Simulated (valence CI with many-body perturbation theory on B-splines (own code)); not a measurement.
The numbers below are computed, except where a source is named.
## Sensitivity of CI+MBPT for Fr⁷³⁺

Level of theory: relativistic CI+MBPT: four valence electrons over a frozen Dirac-Fock core [Ne], radial functions for each j: 6 s, 6 p, 5 d, 3 f, 1 g, with the one-electron correlation potential Σ1 (screened to all orders), the two-electron term Σ2, the three-electron term Σ3, Breit, model QED; selected single and double excitations, second order for the rest, scaled by the run's own slope (own B-spline code, finite nucleus).

No measured spectrum was set against this ion. As an estimate, large intervals hold to a few tenths of a per cent, small ones and those within an open d or f shell to about a per cent.

The reference run has the lowest level (3s^2 3p1/2^2) J=0 and an ionisation energy of 9895.68 eV. Its largest variational space holds 9998 state functions.

Levels are named by their leading jj configuration (3d3/2^4 stands for four electrons in 3d with j = 3/2), which in mixed levels can hold well under half, so a name can repeat and another be missing.

| Level | Reference (cm⁻¹) | Shift (cm⁻¹) |
| --- | --- | --- |
| (3s^2 3p1/2 3p3/2) J=1 | 6254230 | -1740 |
| (3s^2 3p1/2 3p3/2) J=2 | 6342690 | -1488 |
| (3s 3p1/2^2 3p3/2) J=2 | 8044010 | -926 |
| (3s 3p1/2^2 3p3/2) J=1 | 8292950 | +930 |
| (3s^2 3p1/2 3d3/2) J=2 | 8433730 | +479 |
| (3s^2 3p1/2 3d3/2) J=1 | 8907380 | +6628 |
| (3s^2 3p1/2 3d5/2) J=2 | 10019500 | +3016 |
| (3s^2 3p1/2 3d5/2) J=3 | 10039000 | +2075 |
| (3s 3p1/2^2 3d3/2) J=1 | 10268600 | +1903 |
| (3s 3p1/2^2 3d3/2) J=2 | 10344700 | +2195 |
| (3s 3p1/2^2 3d5/2) J=3 | 11808100 | +3697 |
| (3s 3p1/2^2 3d5/2) J=2 | 11948600 | +3964 |

The ionisation energy moves by -0.24 eV.

Problem. Which of these changes was made?
A. logarithmic knot step 0.27 → 0.33
B. scale of Σ2 1 → 0
C. logarithmic knot step 0.27 → 1.1
D. orbitals per symmetry with explicit Σ2 and valence Breit (the others get mean screening factors) 5 → 2

Solution. B. scale of Σ2 1 → 0.

Cost: 5 timed runs behind this took 10 to 13 s of wall time each (median 12 s), on one thread of Arm Neoverse V1. The hosts were shared with other jobs, which can slow a run.
